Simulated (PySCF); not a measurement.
## Zero-point energy and free energy from harmonic frequencies

System: 1,1-difluoroethene (vinylidene fluoride) cation, C₂H₂F₂, charge +1, doublet, at the geometry optimised at the base level (a state made from the parent by changing its charge; the spin is typed, not shown lowest). Level: PBE/STO-3G, frequencies (PySCF). Sums are taken with unrounded values, so a last digit can differ.

Electronic energy -272.668056 Eh; harmonic frequencies (cm⁻¹, unscaled): 366, 381, 490, 531, 777, 911, 969, 1406, 1455, 1486, 3268, 3443. At 298.15 K and 1 atm the ideal-gas enthalpy is -272.627708 Eh and the entropy 66.37 cal/(mol K).

### Question
Work out the zero-point energy, the thermal part of the enthalpy and the Gibbs energy.

### Answer
The frequencies add up to 15480 cm⁻¹; half of that over 219474.6 cm⁻¹/Eh is 0.03527 Eh = 22.13 kcal/mol (the program: 22.13). H - E - ZPE = 3.19 kcal/mol comes from translation, rotation, pV and thermally filled vibrations (RT = 0.592 kcal/mol). TS = 298.15 × 66.37/1000 = 19.79 kcal/mol = 0.03153 Eh, so G = H - TS = -272.65924 Eh.
